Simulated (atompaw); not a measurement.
**Pseudopotential generation for strontium (Sr): PAW (atompaw), LDA (PW92), scalar-relativistic.**

The input file (atompaw 4.2.0.5):

```
Sr 38
LDA-PW scalarrelativistic loggrid 1500 logderivrange -2 5 176
5 5 4 0 0 0
5 1 0
4 2 0
0 0 0
c
c
c
c
v
c
c
c
v
c
v
2
3.00 2.20 2.70 2.80
y
1.4
n
y
4.2
n
y
1.2
n
modrrkj vanderbiltortho besselshape
bessel
3.00
3.00
3.00
3.00
3.00
3.00
PWSCFOUT
UPFDX 0.0125d0 UPFXMIN -7.d0 UPFZMESH 38.d0
END
```

Command:

```bash
atompaw < Sr.input > Sr.log
```

The program printed (summary file):

```
Completed calculations for Sr (AE)

 Exchange-correlation type: LDA, Perdew-Wang correlation

 Radial integration grid is logarithmic
 r0 =   2.2442991E-04 h =   8.5283366E-03   n =      1500 rmax =   8.0000000E+01

 Scalar relativistic calculation

 AEatom converged in  33 iterations
   nz     =  38.00
   delta  =       1.123838896791E-14

 All Electron Orbital energies:
  n  l      occupancy      energy
  1  0      2.0000000E+00 -1.1695767E+03
  2  0      2.0000000E+00 -1.5840023E+02
  3  0      2.0000000E+00 -2.4453025E+01
  4  0      2.0000000E+00 -3.0074656E+00
  5  0      2.0000000E+00 -2.6763830E-01
  2  1      6.0000000E+00 -1.4086950E+02
  3  1      6.0000000E+00 -1.8796785E+01
  4  1      6.0000000E+00 -1.6801745E+00
  5  1      0.0000000E+00 -9.6923641E-02
  3  2      1.0000000E+01 -9.4246644E+00
  4  2      0.0000000E+00 -1.0307224E-01

 Total energy
   Total                    :    -6351.63200864190821

 ---
 Completed calculations for Sr (SC)

 Exchange-correlation type: LDA, Perdew-Wang correlation

 Radial integration grid is logarithmic
 r0 =   2.2442991E-04 h =   8.5283366E-03   n =      1500 rmax =   8.0000000E+01

 Scalar relativistic calculation

 SCatom converged in   3 iterations
   nz     =  38.00
   delta  =       4.021377095235E-17

 Valence Electron Orbital energies:
  n  l      occupancy      energy
   5  0      2.0000000E+00 -2.6763830E-01
   5  1      0.0000000E+00 -9.6923642E-02
   4  2      0.0000000E+00 -1.0307224E-01

 Total energy
   Total                    :    -6351.63200864181181
   Valence                  :     -202.89154506754170

 PAW parameters:
       lmax =            2
         rc =    2.9997982665051386
        irc =         1115
   rc_shape =    2.2066996720259850
    rc_vloc =    2.7079636743545499
    rc_core =    2.8019428923173626
   Vloc: truncated form - Vps(r)=A.sin(qr)/r for r<rc
   Projector type: modified RKKJ projectors + Vanderbilt ortho.
   Bessel compensation charge shape zeroed at   2.2067E+00

 Number of basis functions     6
 No.   n  nodes  l      Energy         Cp coeff         Occ
  1    5    4    0   -0.2676383E+00 -0.1069803E+02  0.2000000E+01
  2  999    5    0    0.1400000E+01  0.4457274E+00  0.0000000E+00
  3    5    3    1   -0.9692364E-01 -0.1253785E+03  0.0000000E+00
  4  999    4    1    0.4200000E+01 -0.4982782E-01  0.0000000E+00
  5    4    1    2   -0.1030722E+00  0.2534963E+02  0.0000000E+00
  6  999    2    2    0.1200000E+01  0.2643826E+01  0.0000000E+00

 Eigenvalues of overlap operator (in the basis of projectors):
    1        1.20499048E-02
    2        2.71325340E-02
    3        1.67165511E+00
    4        1.35995534E+01
    5        1.44859916E+01
    6        2.50288717E+02

 Orbital leakage outside PAW augmentation regions
   orb  is_core?  %out_of_sphere
   1 0    T           0.00
   2 0    T           0.00
   3 0    T           0.00
   4 0    T           0.51
   5 0    F          80.53
   2 1    T           0.00
   3 1    T           0.00
   4 1    T           2.46
   5 1    F          94.15
   3 2    T           0.00
   4 2    F          51.10

 Summary of PAW energies
   Total valence energy     :   -202.89154301176652
   Smooth energy            :      5.01798098171378
   One center               :   -207.90952399348029
   Smooth kinetic           :      0.36577476194261
   Vloc energy              :      0.03250499868870
   Smooth exch-corr         :     -2.14984805436351
   One-center xc            :   -200.24105668598102
```

Note: ghost state, extra bound levels that the all-electron valence spectrum of the same l lacks: s at -90.1 eV. A true bound ghost makes a file unfit for plane-wave use.

The run took about 13 s on one core of a shared server CPU.
